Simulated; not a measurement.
All-electron atom: the livermorium ion Lv+ in [Rn] 5f14 6d10 7s2 7p(1/2: 2, 3/2: 1) (not the ground configuration). Method: Dirac Kohn-Sham, PBEsol, spin-unpolarised, spherical densities, point nucleus; computed with a radial shooting solver on a logarithmic mesh with Libxc functionals.

Unscreened Slater integrals over Kohn-Sham orbitals (hartree). Large and small components are both included.

| integral | value |
|---|---|
| F0(7p3/2,7p3/2) | 0.29059 |
| F2(7p3/2,7p3/2) | 0.15827 |
| F0(7p3/2,7p1/2) | 0.32761 |
| G2(7p3/2,7p1/2) | 0.14205 |
| F0(7p3/2,7s1/2) | 0.34176 |
| G1(7p3/2,7s1/2) | 0.13660 |
| F0(7p3/2,6d5/2) | 0.35708 |
| F2(7p3/2,6d5/2) | 0.11669 |
| G1(7p3/2,6d5/2) | 0.045017 |
| G3(7p3/2,6d5/2) | 0.037678 |
| F0(7p1/2,7p1/2) | 0.39338 |
| F0(7p1/2,7s1/2) | 0.42312 |
| G1(7p1/2,7s1/2) | 0.28373 |
| F0(7p1/2,6d5/2) | 0.45953 |
| G3(7p1/2,6d5/2) | 0.10801 |
| F0(7s1/2,7s1/2) | 0.46294 |
| F0(7s1/2,6d5/2) | 0.51709 |
| G2(7s1/2,6d5/2) | 0.18668 |
| F0(6d5/2,6d5/2) | 0.61909 |
| F2(6d5/2,6d5/2) | 0.33211 |
| F4(6d5/2,6d5/2) | 0.22464 |

The run behind this took 0.32 s on one thread (processor not recorded).
